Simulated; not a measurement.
`FC1=C[SiH2]N1` + H₂ → `C1=C[SiH2]N1` + H–F at 298.15 K and 1 bar (hydrogenolysis of a C–F bond).

Calculated with an electronic-structure code (gas phase, PBE0-D4/def2-TZVP geometries, no zero-point term in ΔE). CCSD(T)/CBS adds triple-zeta CCSD(T) − MP2 to the extrapolated MP2 energy (def2 sets, frozen cores). This one scheme is used for every species.

```json
{"species": "`FC1=C[SiH2]N1`", "CCSD(T)/CBS energy (Eh)": "-522.05055", "H − E (kJ/mol)": "167.1", "S (J/(mol·K))": "300.6"}
{"species": "H₂", "CCSD(T)/CBS energy (Eh)": "-1.17544", "H − E (kJ/mol)": "35.1", "S (J/(mol·K))": "130.4"}
{"species": "`C1=C[SiH2]N1`", "CCSD(T)/CBS energy (Eh)": "-422.85791", "H − E (kJ/mol)": "184.5", "S (J/(mol·K))": "283.0"}
{"species": "H–F", "CCSD(T)/CBS energy (Eh)": "-100.39570", "H − E (kJ/mol)": "33.5", "S (J/(mol·K))": "173.6"}
```

H − E and S are ideal-gas, rigid-rotor, harmonic terms from PBE0-D4/def2-TZVP, for one conformer and one mirror image of each species. For small species the MP2-based limit differs from directly extrapolated CCSD(T) by up to some mEh (0.8 for H₂); such offsets cancel only in part. 1 Eh = 2625.50 kJ/mol, R = 8.31446 J/(mol·K).

Problem. By hand: ΔE, ΔH, ΔS and ΔG.

Solution. ΔE = (-422.85791) + (-100.39570) − (-522.05055) − (-1.17544) = -0.02762 Eh = -72.5 kJ/mol. Δ(H − E) = 184.5 + 33.5 − 167.1 − 35.1 = 15.8, so ΔH = -56.7 kJ/mol. ΔS = 283.0 + 173.6 − 300.6 − 130.4 = 25.6 J/(mol·K). ΔG = -56.7 − 298.15 × (25.6)/1000 = -64.3 kJ/mol.

Problem. By hand: the equilibrium constant, and the temperature at which ΔG would vanish if ΔH and ΔS stayed fixed.

Solution. log₁₀ K = −ΔG/(RT ln 10) = 11.3. ΔH and −TΔS have one sign here, so there is no such temperature.

ΔH outweighs TΔS. A doubt of 5 kJ/mol in ΔE shifts log₁₀ K by 0.9 here. Other conformers and mirror images would add mixing entropy, several J/(mol·K) or more a flexible species. These are equilibria of isolated gas molecules and say nothing of rates. Largest T1 diagnostic: 0.013 (customary marks: 0.02 for closed shells, 0.045 for open ones).

Wall times of runs on species here (2 to 9 atoms): PBE0-D4/def2-TZVP relaxation (4 runs), 0.15 to 43 s each; PBE0-D4/def2-TZVP vibrational analysis (4 runs), 0.15 s to 3.4 min each. They ran on 2 threads of Arm Neoverse N1 or Arm Neoverse V1 (where recorded). Some hosts were shared, and the program was a development build.
